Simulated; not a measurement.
Reactions of C2H4InN (`[InH2][C]1=NC1`).

Gas-phase electronic energies from the program, PBE0-D4/def2-TZVP geometries. CBS: MP2 limit from def2 TZ/QZ plus the TZ coupled-cluster correction, frozen cores. This one scheme is used for every species. DFT in def2-TZVPP. Elements past krypton have def2 core potentials. For In outer-core shells are correlated without core-valence functions, which leaves a few kJ/mol of doubt a bond. Each species was taken in one conformer, which may not be the lowest. Close contacts that the SMILES don't draw, and that count in the energies: S···B 2.08 Å in `B[SiH](F)S`; S···B 2.09 Å in `B[SiH](F)[S][InH2]`.

| reaction | CCSD(T)/CBS(def2) (kJ/mol) |
| --- | --- |
| `[InH2][C]1=NC1` + CH₃NH₂ → `C[NH][InH2]` + `C1=NC1` | -11 |
| `[InH2][C]1=NC1` + `C=N` → `C=[N][InH2]` + `C1=NC1` | 17 |
| `[InH2][C]1=NC1` + `CN[SiH3]` → `C[NH][InH2]` + `[SiH3]C1=NC1` | ? |
| `[InH2][C]1=NC1` + H₂O → `OC1=NC1` + `[InH3]` | 62 |
| `[InH2][C]1=NC1` + `B[SiH](F)S` → `B[SiH](F)[S][InH2]` + `C1=NC1` | -133 |

(1) Fill in the missing values. (Estimate.)

Largest T1 diagnostic: 0.016, for `C[NH][InH2]`.

Results:

(1) Computed: `[InH2][C]1=NC1` + `CN[SiH3]` → `C[NH][InH2]` + `[SiH3]C1=NC1`: +15.9 kJ/mol.

Wall-clock times of runs on species here (3 to 10 atoms): PBE0-D4/def2-TZVPP single point (13 runs), 0.2 to 5.5 s each; PBE0-D4/def2-TZVP vibrational analysis (13 runs), 0.8 s to 3.6 min each. They ran on 2 to 4 threads of various AMD EPYC, Arm Neoverse and Intel Xeon processors (where recorded). Some hosts were shared, and the program was a development build.
